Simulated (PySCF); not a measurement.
Isomers of C2H7BN2. Level of theory: PBE0-D3(BJ)/def2-SVP geometry optimisation, gas phase (PySCF 2.14.0). One conformer each; no zero-point energy, no entropy. No frequencies were run at this level. Point groups hold within 0.08 Å.

Question: Rank from lowest to highest electronic energy at this level (kcal/mol).
A. `[NH3+][B@H-](C)C#N`
B. `C=CB(N)N`
C. `[CH3:1][NH2+:2][BH2-:3][C:4]#[N:5]` with C1–N2–B3–C4 -62°

Answer: B (0.0), A (28.5), C (39.6).

```json
{"SMILES": "C=CB(N)N", "E (Eh)": "-214.43956", "E rel (kcal/mol)": "0.0", "dipole (D)": "1.45", "point group": "C1", "A, B, C (MHz)": "8353, 3738, 2635"}
{"SMILES": "C[B@@H-]([NH3+])C#N", "E (Eh)": "-214.39416", "E rel (kcal/mol)": "28.5", "dipole (D)": "7.20", "point group": "C1", "A, B, C (MHz)": "7057, 3560, 2608"}
{"SMILES": "C[NH2+][BH2-]C#N", "E (Eh)": "-214.37651", "E rel (kcal/mol)": "39.6", "dipole (D)": "7.46", "point group": "C1", "A, B, C (MHz)": "9392, 3179, 2616"}
```

Time and hardware: 3 timed runs behind this (PBE0-D3(BJ)/def2-SVP geometry optimisation; inputs of 12 atoms) needed 14 to 37 s of wall time each, on one thread of Arm Neoverse V1 (where recorded). Some hosts were shared, so the times are rough.
